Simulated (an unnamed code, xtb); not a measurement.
# C3H9AlS: which of two structures lies lower

Structure a: a singlet given by its coordinates. Structure b: `C[CH2][Al]([CH3])[SH]`, a singlet. Both are isolated molecules in the gas phase, relaxed with B3LYP-D3(BJ)/def2-SVP; the shapes shown needn't be the lowest conformers.

a (Å):

```xyz
14

C    -0.9052   -0.2560   -1.1452
C     0.1717   -0.6503    2.1168
C     2.3234   -0.9630   -0.4657
Al    0.4922   -0.6378    0.1778
S     1.8341   -2.7911   -0.4184
H    -1.8552   -0.7588   -0.8962
H    -1.1218    0.8268   -1.1895
H    -0.6164   -0.5691   -2.1624
H     1.0291   -1.0373    2.6933
H    -0.0271    0.3719    2.4870
H    -0.7122   -1.2552    2.3829
H     2.5297   -0.7653   -1.5277
H     3.2463   -0.8240    0.1122
H     2.0611   -2.9907    0.9011
```

Close contacts (Å): C1–Al4 1.96, C2–Al4 1.97, C3–Al4 1.97, C3–S5 1.89, Al4–S5 2.61, C1–H6 1.10, C1–H7 1.11, C1–H8 1.10, C2–H9 1.10, C2–H10 1.11, C2–H11 1.10, C3–H12 1.10, C3–H13 1.10, S5–H14 1.35.

b (Å):

```xyz
14

C    -0.0021    1.7190   -1.1450
C    -0.7791    0.7998   -0.1883
C     2.1800    0.3301    1.5590
Al    0.2599    0.0554    1.3084
S    -0.7657   -1.2000    2.8038
H    -0.6322    2.0975   -1.9679
H     0.8537    1.1985   -1.6069
H     0.4083    2.5994   -0.6226
H    -1.6526    1.3333    0.2326
H    -1.2194   -0.0484   -0.7471
H     2.5331    0.0189    2.5550
H     2.4583    1.3880    1.4119
H     2.7493   -0.2502    0.8105
H    -1.9834   -1.1189    2.2173
```

Task: Estimate which is lower in electronic energy at CCSD(T)/def2-SVP + ΔMP2/def2-TZVPP, and by roughly how much.

Result: The CCSD(T)/def2-SVP + ΔMP2/def2-TZVPP calculation puts structure b lower, by 24.7 kcal/mol.

The same difference at several levels:

| level | geometry | E(b) − E(a) (kcal/mol) | departure from the last row (kcal/mol) | job, with rough time for the two |
| --- | --- | --- | --- | --- |
| GFN2-xTB | GFN2-xTB | −29.9 | −5.2 | optimisation |
| HF/STO-3G | GFN2-xTB | −27.0 | −2.3 | single point, 0.64 s |
| r2SCAN-D4/def2-SVP | GFN2-xTB | −26.6 | −1.9 | single point, 5 s |
| B3LYP-D3(BJ)/def2-SVP | B3LYP-D3(BJ)/def2-SVP | −26.3 | −1.6 | optimisation, 2.2 min |
| HF/def2-SVP | B3LYP-D3(BJ)/def2-SVP | −31.3 | −6.6 | part of the CCSD(T) run |
| MP2/def2-SVP | B3LYP-D3(BJ)/def2-SVP | −28.3 | −3.6 | part of the CCSD(T) run |
| CCSD(T)/def2-SVP | B3LYP-D3(BJ)/def2-SVP | −27.8 | −3.1 | single point |
| CCSD(T)/def2-SVP + ΔMP2/def2-TZVPP | B3LYP-D3(BJ)/def2-SVP | −24.7 |  | single point, 43 s |

None of the levels shown reverses the order. The largest departure from CCSD(T)/def2-SVP + ΔMP2/def2-TZVPP is that of HF/def2-SVP, 6.6 kcal/mol. The last row adds to CCSD(T) the change of the MP2 difference between the two basis sets, here +3.1 kcal/mol, a large step that makes the value less sure.

With thermal terms from frequencies at re-optimised GFN2-xTB minima (ideal gas, soft modes damped towards free rotors, one conformer each, 298.15 K, 1 atm): on the last row, ΔE + ΔZPE = −22.9, ΔH = −22.9, ΔG = −23.4 kcal/mol.

The correlated steps freeze 13 core orbitals. Codes used: unnamed code, xtb 6.7.1; the last row on 2 threads of Intel(R) Xeon(R) Platinum 8259CL CPU @ 2.50GHz (Skylake/Cascade Lake) on a shared host.
